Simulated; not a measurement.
Reaction (formal exchange of groups at the Si–H bond): `N=C(N)[SiH3]` + `C=CC(C)(C)C` → `C[SiH2]C(=N)N` + `C=CC(C)C`

Gas-phase electronic energies from the program, PBE0-D4/def2-TZVP geometries. CCSD(T)/CBS is the MP2 limit (def2-TZVPP, def2-QZVPP) plus CCSD(T) − MP2 in def2-TZVPP, frozen cores. DFT in def2-TZVPP. Each species was taken in one conformer, which may not be the lowest.

`N=C(N)[SiH3]`:

Cartesian coordinates in Å:
```
N -0.447 -0.667 -1.494
C -0.306 -0.024 -0.400
N -1.085 1.002 0.060
Si 1.221 -0.524 0.609
H -1.262 -0.357 -2.030
H -1.957 1.206 -0.402
H -1.010 1.292 1.018
H 2.443 -0.040 -0.076
H 1.152 0.107 1.960
H 1.253 -1.996 0.754
```

`C=CC(C)(C)C`:

Z-matrix (Å, degrees):
```
C
C 1 1.504
C 1 1.531 2 108.2
C 1 1.532 2 108.1 3 117.9
C 1 1.522 2 112.5 3 -121.1
C 2 1.325 1 127.5 3 121.3
H 2 1.090 1 114.1 3 -58.8
H 3 1.093 1 111.1 2 57.0
H 3 1.094 1 110.5 2 176.7
H 3 1.092 1 111.0 2 -63.1
H 4 1.093 1 111.1 2 -57.0
H 4 1.093 1 110.9 2 63.2
H 4 1.094 1 110.5 2 -176.7
H 5 1.093 1 110.1 2 180.0
H 5 1.093 1 111.4 2 -60.5
H 5 1.093 1 111.4 2 60.4
H 6 1.084 2 122.3 1 -0.0
H 6 1.084 2 121.0 1 180.0
```

`C[SiH2]C(=N)N`:

Cartesian coordinates in Å:
```
C 0.553 1.995 0.299
Si 0.416 0.238 0.889
C -0.524 -0.800 -0.397
N -1.434 -0.174 -1.039
N -0.228 -2.133 -0.491
H 0.976 2.642 1.070
H 1.182 2.055 -0.592
H -0.442 2.356 0.033
H -0.318 0.142 2.179
H 1.756 -0.390 1.096
H -1.938 -0.780 -1.693
H 0.644 -2.470 -0.124
H -0.642 -2.680 -1.230
```

`C=CC(C)C`:

Z-matrix (Å, degrees):
```
C
C 1 1.499
C 1 1.518 2 113.9
C 1 1.528 2 109.9 3 -125.4
H 1 1.100 2 106.5 3 119.0
C 2 1.326 1 127.0 3 1.6
H 2 1.089 1 114.6 3 -179.3
H 3 1.092 1 111.7 2 57.8
H 3 1.094 1 111.0 2 -62.7
H 3 1.092 1 110.4 2 177.9
H 4 1.093 1 111.4 2 -54.4
H 4 1.094 1 110.5 2 65.4
H 4 1.093 1 110.9 2 -174.7
H 6 1.084 2 121.1 1 179.4
H 6 1.084 2 122.2 1 -0.7
```

Q: Is it downhill or uphill in electronic energy at CCSD(T)/CBS, and by how much? (An estimate is asked.)

A: the program gave: Downhill: ΔE = -38.9 kJ/mol.

Q: What do these levels give: PBE-D4, r2SCAN-D4, B2PLYP, r2SCAN, CCSD/def2-TZVPP, HF/CBS(def2)? (An estimate is asked.)

A: The calculation gave: PBE-D4 -44.6, r2SCAN-D4 -45.0, B2PLYP -43.7, r2SCAN -45.9, CCSD/def2-TZVPP -38.4, HF/CBS(def2) -45.5 kJ/mol.

Largest T1 diagnostic among the species: 0.014.

In def2-TZVPP, CCSD(T) changes the Hartree–Fock value by +8.6 kJ/mol (the triples alone add +1.6 kJ/mol) and MP2 changes it by +10.1 kJ/mol. The D4 term adds +4.9 kJ/mol with B3LYP and +2.7 kJ/mol with PBE0; it sums over pairs of atoms, weighted by their polarisabilities, and B3LYP, whose exchange is more repulsive, gets the larger term.

B3LYP here is the variant with VWN-RPA as its local correlation; programs differ in this.

Wall times of runs on species here (10 to 18 atoms): PBE0-D4/def2-TZVPP single point (4 runs), 3.1 to 6 s each on 2 to 4 threads, plus one NVIDIA H100 GPU for one of the runs; PBE-D4/def2-TZVPP single point (4 runs), 2.8 to 5.5 s each on 2 to 4 threads, plus one NVIDIA H100 GPU for one of the runs; r2SCAN-D4/def2-TZVPP single point (4 runs), 5 to 10 s each on 2 to 4 threads, plus one NVIDIA H100 GPU for one of the runs; PBE0-D4/def2-TZVP relaxation (4 runs), 22 to 66 s each on 2 to 4 threads, plus one NVIDIA H100 GPU for one of the runs; CCSD(T)/def2-TZVPP single point (4 runs), 12 s to 17 min each on 2 to 4 threads, plus one NVIDIA H100 GPU for one of the runs; PBE0-D4/def2-TZVP vibrational analysis, 4.4 min on 2 threads. They ran on various AMD EPYC and Arm Neoverse processors. The hosts and some GPUs were shared, so the times are rough. The program was a development build.
